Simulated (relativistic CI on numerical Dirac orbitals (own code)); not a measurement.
## Rn XXI: q coefficients and field-shift factors

Method of calculation: Dirac-Coulomb-Breit CI, separate exchange-only KLI orbitals for each configuration, derivatives by finite differences, unscaled Slater integrals, QED left out (own radial code, finite nucleus).

CI space (outside the closed core [Kr] 4d10 4f14): 5s²5p⁴, 5s5p⁵, 5s²5p³5d, 5p⁶, 5s5p⁴5d, 5s²5p³5f. Double excitations out of closed p, d and f shells are left out; levels of such configurations are missing from the list, as are those of other unlisted configurations, and high levels can miss mixing partners.

With x = (α/α₀)² − 1 an excitation energy changes as ω = ω₀ + qx; K = 2q/ω₀ is the relative enhancement. Terms are leading LS components, so labels can repeat. The field-shift factor is F = δν/δ⟨r²⟩ for the transition from the lowest level.

Lowest level 5s²5p⁴ ³P2.

```
        Level  ω₀ (cm⁻¹)  q (cm⁻¹)  F (GHz/fm²)
   5s²5p⁴ ¹S0      43845      3309        -1.84
   5s²5p⁴ ³P1     317825    438700         -143
   5s²5p⁴ ¹D2     338553    437200         -142
5s²5p³5d ³F°2     670405     37660        -13.8
   5s²5p⁴ ³P0     674907    874900         -293
5s²5p³5d ⁵D°1     679227     62490        -82.9
5s²5p³5d ³P°0     683763     27970         27.6
5s²5p³5d ³F°3     686517     30430         28.9
   5s5p⁵ ³P°2     718642    262300         -591
5s²5p³5d ³F°4     734420     82530         32.7
5s²5p³5d ³P°1     798105    222400         -389
5s²5p³5d ³D°3     799379     99540         24.5
   5s5p⁵ ³P°2     806799    343500         -773
```

At this charge energies of transitions that change n are usually good to better than 1 %, and those within a shell (Δn = 0) to a few per cent.

Problem. Which transition from the lowest level has the largest |K|?

Solution. 5s²5p⁴ ³P1 at 317825 cm⁻¹, K = 2.76.
